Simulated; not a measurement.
Input (CCSD(T)/def2-SVPD):

Input:
```yaml
crystal:
  periodic: [false, false, false]
  atoms:
    - {symbol: Sc, position_ang: [-0.79306753, -0.57556806, -0.60354645]}
    - {symbol: I, position_ang: [-0.01484598, 1.77770537, -1.24102300]}
    - {symbol: I, position_ang: [0.32908028, -1.54965011, 1.48016405]}
basis:
  gaussian:
    orbitals: def2-SVPD
total_charge: 1
magnetization: {spin_polarized: false}
correlation: {method: ccsd_t, electrons: outside_noble_gas}
output: {forces: true}
```

End of the output:

```
cycle   7  -7.42394612 eV  change   -4.1e-4 eV  update   8.0e-4
cycle   8  -7.42413756 eV  change   -1.9e-4 eV  update   3.3e-4
cycle   9  -7.42413735 eV  change    2.1e-7 eV  update   1.3e-4
cycle  10  -7.42412683 eV  change    1.1e-5 eV  update   5.0e-5
cycle  11  -7.42412158 eV  change    5.2e-6 eV  update   2.0e-5
cycle  12  -7.42412697 eV  change   -5.4e-6 eV  update   8.3e-6
cycle  13  -7.42412676 eV  change    2.1e-7 eV  update   4.4e-6
cycle  14  -7.42413004 eV  change   -3.3e-6 eV  update   2.1e-6
perturbative correction -0.52002382 eV, -0.0191105231 hartree
the calculation of the forces begins
Total energy: -36821.14052861 eV, -1353.1519561611 hartree
Atom 0 at    -0.793068    -0.575568    -0.603546 Å, force    -0.384494    -0.279046    -0.292611 eV/Å
Atom 1 at    -0.014846     1.777705    -1.241023 Å, force     0.155153     0.498389    -0.147184 eV/Å
Atom 2 at     0.329080    -1.549650     1.480164 Å, force     0.229341    -0.219343     0.439794 eV/Å
Dipole moment:    -0.967394    -0.702085    -0.736213 e Å
```

The spin state was set by rule; other spins were not relaxed.
